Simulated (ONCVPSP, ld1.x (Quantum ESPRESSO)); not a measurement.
**Pseudopotentials across the periodic table**

Generated with ld1.x 7.5 (TM, RRKJ, ultrasoft, PAW), atompaw 4.2 or ONCVPSP 4.0.1. The cutoff is in Ry: for ld1.x and atompaw files where the sum of valence levels is converged to 10 mRy in a Bessel basis, for ONCV files where the hardest occupied wave has 1 mHa per electron of residual kinetic energy. The error is the largest all-electron minus pseudo excitation energy over each file’s own test configurations (ionisations up to +4, promotions, holes and added fractions of an electron), all of which were solved. The labels leave out finer settings (local radius, basis sizes, second energies), which also bear on the numbers. Spin-polarised tests are not counted. The rows are a selection from randomly drawn settings: files with unsolved tests, undetermined cutoffs or missed reference levels are left out.

| element | potential | cutoff (Ry) | largest error (meV) | bound ghosts |
| --- | --- | --- | --- | --- |
| S | ONCV, BLYP, scalar-relativistic, rc 0.70/0.85 (sp), local smoothed, core correction yes, reference 2s2 2p6 3s2 3p3, qcut 18.1/19.1, projectors 2/2 | 262 | -384 | none |
| Mo | ONCV, PBE, scalar-relativistic, rc 1.70/1.80/2.00 (spd), local smoothed, core correction yes, reference 4s2 4p6 4d5, qcut 8.5/7.7/6.8, projectors 1/2/2 | 44 | +411 | none |
| Ru | ONCV, PW91, scalar-relativistic, rc 1.70/1.55/2.30 (spd), local smoothed, core correction yes, reference 4s2 4p6 4d8, qcut 9.3/8.5/5.6, projectors 2/3/1 | 58 | +9.3 | none |
| Cd | ultrasoft, PBE, scalar-relativistic, rc 2.65/2.65/1.95 (spd), local smoothed, core correction yes, reference 4d10 5s1.5 5p0.5 | 30 | -434 | none |
| I | ONCV, LDA (Perdew-Wang 92), non-relativistic, rc 1.40/1.50/1.00 (spd), local smoothed, core correction yes, reference 4s2 4p6 4d10 5s2 5p5, qcut 10/11.5/10.1, projectors 2/2/3 | 103 | -305 | none |
| Re | ONCV, PBE, scalar-relativistic, rc 1.60/1.45/1.66 (spd), local smoothed, core correction no, reference 5s2 5p6 5d5 6s1.5, qcut 8.4/10.6/6.1, projectors 2/2/2 | 71 | -2.5 | none |
| Pt | ONCV, PBE, scalar-relativistic, rc 1.55/1.75/2.10 (spd), local smoothed, core correction yes, reference 5s2 5p6 5d9 6s1, qcut 6.4/6.7/6.1, projectors 2/2/2 | 36 | -37 | none |
| Po | ONCV, Wu-Cohen, scalar-relativistic, rc 1.90/2.35/1.60 (spd), local smoothed, core correction yes, reference 5d10 6s2 6p4, qcut 2.8/3.6/8.3, projectors 2/2/2 | 56 | -34 | none |

(1) Fill in the row for Pt: ONCV, PBEsol, fully relativistic, rc 1.65/1.70/2.40 (spd), local smoothed, core correction yes, reference 5s2 5p6 5d9 6s1, qcut 7.6/8.5/6.8, projectors 2/2/2.

Results:

(1) cutoff 41 Ry, largest error -713 meV, bound ghosts: none.

Timing: 9 timed runs behind this needed 2.2 to 9.8 s of wall time each (median 4.4 s), on one thread (processor not recorded).
